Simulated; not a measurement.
Ionisation ladder of astatine, from At I to At XIII. Each ion is in the ground configuration listed by NIST, and IE = E(next ion) - E(this ion). Calculated with a radial shooting solver on a logarithmic mesh with Libxc functionals: Dirac Kohn-Sham, PBE, spin-unpolarised, spherical densities, finite nucleus; open shells are shared between the two j in proportion to 2j + 1; Fermi nuclear charge, rms radius 5.5391 fm.

| species | configuration | E (hartree) | IE, Delta-SCF (eV) | -e(HOMO) (eV) | HOMO | <r> HOMO (bohr) | IE, NIST (eV) | kind | error (eV) |
|---|---|---|---|---|---|---|---|---|---|
| At I | [Hg] 6p5 | -22919.5315 | 10.700 | 5.893 | 6p3/2 | 2.76 | 9.318 | exp. | +1.383 |
| At II | [Hg] 6p4 | -22919.1382 | 18.938 | 13.563 | 6p3/2 | 2.57 | 17.88 | semi-emp. | +1.058 |
| At III | [Hg] 6p3 | -22918.4423 | 27.897 | 22.053 | 6p3/2 | 2.43 | 26.58 | semi-emp. | +1.317 |
| At IV | [Hg] 6p2 | -22917.4171 | 37.428 | 31.172 | 6p3/2 | 2.32 | 39.650 | semi-emp. | -2.222 |
| At V | [Hg] 6p1 | -22916.0416 | 47.442 | 40.805 | 6p3/2 | 2.23 | 50.390 | semi-emp. | -2.948 |
| At VI | [Hg] | -22914.2982 | 75.048 | 68.835 | 6s1/2 | 1.78 | 72 | theory | +3.048 |
| At VII | [Xe] 4f14 5d10 6s1 | -22911.5402 | 87.717 | 81.322 | 6s1/2 | 1.74 | 85 | theory | +2.617 |
| At VIII | [Xe] 4f14 5d10 | -22908.3167 | 132.89 | 121.43 | 5d5/2 | 1.10 | 130 | theory | +2.8 |
| At IX | [Xe] 4f14 5d9 | -22903.4329 | 152.91 | 141.05 | 5d5/2 | 1.07 | 149 | theory | +3.9 |
| At X | [Xe] 4f14 5d8 | -22897.8136 | 173.53 | 161.29 | 5d5/2 | 1.05 | 169 | theory | +4.5 |
| At XI | [Xe] 4f14 5d7 | -22891.4366 | 194.71 | 182.11 | 5d5/2 | 1.03 | 192 | theory | +2.6 |
| At XII | [Xe] 4f14 5d6 | -22884.2812 | 216.43 | 203.48 | 5d5/2 | 1.02 | 212 | theory | +4.4 |
| At XIII | [Xe] 4f14 5d5 | -22876.3277 | 238.65 | 225.38 | 5d5/2 | 1.00 | 236 | theory | +2.7 |

Reference values: NIST Atomic Spectra Database (exp. = measured, semi-emp. = semi-empirical, theory = theoretical value adopted there). Errors are taken from the NIST values before rounding. The ionisation energy per charge of the ion left behind rises most, in proportion, at At VIII ([Xe] 4f14 5d10), from 12.531 to 16.612 eV. Against the entries that are not theoretical the mean signed error is +2.9 % and the largest +14.8 %. Spin polarisation and multiplet splitting are left out, so open shells lie too high by an amount that depends on their filling. Sharing an open shell by 2j + 1 raises it above the true ground level by a part of the spin-orbit splitting, which enters the differences from NIST.

Beside tabulated values, note that spin-unpolarised runs miss the spin-polarisation part of the exchange energy of open shells.

Cost: 14 timed runs behind this took 0.22 to 4.5 s of wall time each (median 0.25 s), on one thread (processor not recorded).
